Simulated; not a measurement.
Program: an electronic-structure code.

input.yaml

```yaml
crystal:
  periodic: [false, false, false]
  atoms:
    - { symbol: O, position_ang: [-0.388301, 2.306997, -0.226583] }
    - { symbol: Al, position_ang: [-0.097657, 0.637532, 0.001843] }
    - { symbol: Si, position_ang: [0.230152, -0.310874, 2.254281] }
    - { symbol: Sn, position_ang: [-0.046889, -0.756815, -2.259048] }
    - { symbol: H, position_ang: [-0.442473, 2.9822, 0.4528] }
    - { symbol: H, position_ang: [0.264214, 0.727708, 3.335542] }
    - { symbol: H, position_ang: [1.5164, -1.079787, 2.318242] }
    - { symbol: H, position_ang: [-0.87424, -1.271944, 2.581377] }
    - { symbol: H, position_ang: [-1.479846, -0.550054, -3.183987] }
    - { symbol: H, position_ang: [0.119636, -2.446088, -1.984141] }
    - { symbol: H, position_ang: [1.264404, -0.295975, -3.269826] }
basis:
  gaussian: { orbitals: def2-SVP }
hamiltonian:
  xc: pbe0
neb:
  order_check: false
  images: 9
  f_tol: 0.03
  max_iterations: 8
  final_atoms:
    - { symbol: H, position_ang: [1.26538926, -0.088212, -3.20459095] }
    - { symbol: H, position_ang: [0.24295702, -2.34669891, -2.00210311] }
    - { symbol: H, position_ang: [-1.45286578, -0.47860796, -3.11336773] }
    - { symbol: H, position_ang: [-0.99237816, -1.0947933, 2.78944096] }
    - { symbol: H, position_ang: [1.33980235, -1.42514933, 2.27539216] }
    - { symbol: H, position_ang: [0.62266404, 0.61217473, 3.384109] }
    - { symbol: H, position_ang: [-0.64362076, 2.88207251, -0.56401385] }
    - { symbol: Sn, position_ang: [-0.00769183, -0.65823234, -2.19741034] }
    - { symbol: Si, position_ang: [0.25432948, -0.39282233, 2.33762282] }
    - { symbol: Al, position_ang: [-0.10556987, 0.6307595, 0.13870711] }
    - { symbol: O, position_ang: [-0.45761576, 2.30240945, 0.17671393] }
  initial_path: idpp
```

Launched with:

```bash
$ dft run input.yaml --threads 2 --pin off --max-ram 3072MiB --backend cpu --events-out ev --progress --plain --runs-dir out
```

Q: What happens when this is run?

A: The input was rejected before any iteration.

```
Error: 8 input errors — fix all and re-run
  1. invalid value for `neb.final_atoms`: atom 0 is H but atom 0 of crystal.atoms is O — the final endpoint must list the same atoms in the same order
  2. invalid value for `neb.final_atoms`: atom 1 is H but atom 1 of crystal.atoms is Al — the final endpoint must list the same atoms in the same order
  3. invalid value for `neb.final_atoms`: atom 2 is H but atom 2 of crystal.atoms is Si — the final endpoint must list the same atoms in the same order
  4. invalid value for `neb.final_atoms`: atom 3 is H but atom 3 of crystal.atoms is Sn — the final endpoint must list the same atoms in the same order
  5. invalid value for `neb.final_atoms`: atom 7 is Sn but atom 7 of crystal.atoms is H — the final endpoint must list the same atoms in the same order
  6. invalid value for `neb.final_atoms`: atom 8 is Si but atom 8 of crystal.atoms is H — the final endpoint must list the same atoms in the same order
  7. invalid value for `neb.final_atoms`: atom 9 is Al but atom 9 of crystal.atoms is H — the final endpoint must list the same atoms in the same order
  8. invalid value for `neb.final_atoms`: atom 10 is O but atom 10 of crystal.atoms is H — the final endpoint must list the same atoms in the same order
```

Cost: the PBE0/def2-SVP path search behind this (11 atoms in its input) lasted 0.03 s of wall time on 2 threads of Arm Neoverse V2. The host was shared with other jobs. The program was a development build.
